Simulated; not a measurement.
The numbers below are computed, except where a source is named.
Exchange energies: the exact (Fock) value of the Kohn-Sham orbitals and density-functional approximations, as 100 (|E| - |E exact|)/|E exact|, negative where the magnitude is too small. Species: Fr [Rn] 7s1; Cr+ [Ar] 3d5; At2+ [Hg] 6p3; Gd3+ [Xe] 4f7; Cs4+ [Kr] 4d10 5s2 5p3. Code: a radial shooting solver on a logarithmic mesh with Libxc functionals. Model: non-relativistic Kohn-Sham, exchange-only B88, spin-polarised, spherical densities, point nucleus. Every spin shell is full or empty, so the densities are truly spherical. Functionals are evaluated on that one density, not self-consistently.

functional,Fr,Cr+,At2+,Gd3+,Cs4+
exact (hartree),-394.291,-47.5035,-379.738,-235.744,-182.881
LDA,-3.70,-6.52,-3.73,-4.21,-4.70
PW91,0.00,+0.18,+0.01,+0.13,-0.01
OPTX,+1.94,+0.62,+1.93,+1.67,+1.33
SOGGA,-1.79,-2.82,-1.79,-1.93,-2.22
EV93,-0.58,+0.75,-0.56,-0.32,-0.34
TPSS,-0.49,+0.30,-0.47,-0.27,-0.33
SCAN,+0.01,+0.42,+0.02,+0.18,+0.14
Tao-Mo,-0.87,-0.20,-0.86,-0.73,-0.83
TASK,-1.79,-2.70,-1.79,-1.97,-2.19
MVS,+0.03,+0.06,+0.05,+0.13,+0.06

Time and hardware: 5 timed runs behind this took 0.14 to 0.4 s of wall time each (median 0.27 s), on one thread (processor not recorded).
